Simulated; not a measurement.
Consider the cleavage of the Al–B bond: `[CH3][AlH][BH]N` + `FCS` → `[CH3][AlH][S]CF` + `BN`.

Calculated with an electronic-structure code (gas phase, PBE0-D4/def2-TZVP geometries, no zero-point term in ΔE). CCSD(T)/CBS adds triple-zeta CCSD(T) − MP2 to the extrapolated MP2 energy (def2 sets, frozen cores). This one scheme is used for every species. Functionals use def2-TZVPP. One conformer a species, not always the lowest.

`[CH3][AlH][BH]N`:

Z-matrix (Å, degrees):
```
C
Al 1 1.959
H 1 1.096 2 110.7
H 1 1.092 2 113.5 3 -121.6
H 1 1.096 2 110.5 3 117.1
B 2 2.143 1 126.2 3 122.9
H 2 1.608 1 116.2 3 -57.1
N 6 1.391 2 118.6 1 179.7
H 6 1.204 2 125.9 1 -0.2
H 8 1.009 6 123.6 2 -180.0
H 8 1.007 6 123.4 2 0.0
```

`FCS`:

```xyz
6

F     1.428   -0.543    0.065
C     0.083   -0.365    0.291
S    -0.769    0.376   -1.096
H    -0.032    0.246    1.187
H    -0.375   -1.345    0.443
H    -0.335    1.631   -0.891
```

`[CH3][AlH][S]CF`:

Z-matrix (Å, degrees):
```
C
Al 1 1.942
H 1 1.094 2 111.0
H 1 1.095 2 110.5 3 -118.1
H 1 1.092 2 112.5 3 121.3
S 2 2.191 1 119.1 3 -124.0
H 2 1.585 1 125.6 3 54.1
C 6 1.809 2 99.9 1 -173.4
F 8 1.375 6 111.5 2 84.4
H 8 1.091 6 107.5 2 -157.1
H 8 1.091 6 111.1 2 -36.1
```

`BN`:

```xyz
6

B    -0.057   -0.680   -0.022
N     0.059    0.699    0.023
H    -0.648   -1.242    0.854
H     0.437   -1.274   -0.937
H     0.541    1.236   -0.678
H    -0.331    1.261    0.761
```

CCSD(T)/CBS gives -156.0 kJ/mol.

Problem. Another level gave -152.5 kJ/mol. Which?
A. SCS-MP2/def2-TZVPP
B. CCSD/def2-TZVPP
C. MP2/def2-TZVPP
D. PBE/def2-TZVPP

Solution. B. CCSD/def2-TZVPP -152.5, SCS-MP2/def2-TZVPP -159.2, PBE -145.2, MP2/def2-TZVPP -163.6 kJ/mol.

Largest T1 diagnostic among the species: 0.012.

The D4 term adds −3.6 kJ/mol with B3LYP and −2.0 kJ/mol with PBE0; it sums over pairs of atoms, weighted by their polarisabilities, and B3LYP, whose exchange is more repulsive, gets the larger term. From PBE to PBE0 (25 % exact exchange), in def2-TZVPP and without D4, ΔE moves by −4.2 kJ/mol.

B3LYP here is the variant with VWN-RPA as its local correlation; programs differ in this.

CCSD(T)/CBS has its own doubt, a few kJ/mol and more with outer-core shells, so smaller differences from it don't rank the levels.

Wall-clock times of runs on species here (6 to 11 atoms): PBE0-D4/def2-TZVPP single point (4 runs), 0.65 to 6 s each on 2 to 4 threads; PBE0-D4/def2-TZVP relaxation (4 runs), 3.3 s to 2.1 min each on 2 to 4 threads; PBE0-D4/def2-TZVP vibrational analysis (3 runs), 9 s to 4.4 min each on 2 threads; CCSD(T)/def2-TZVPP single point (4 runs), 2.1 s to 11 min each on 2 to 4 threads. They ran on Arm Neoverse N1 or Arm Neoverse V1 (where recorded). Some hosts were shared with other jobs. The program was a development build.
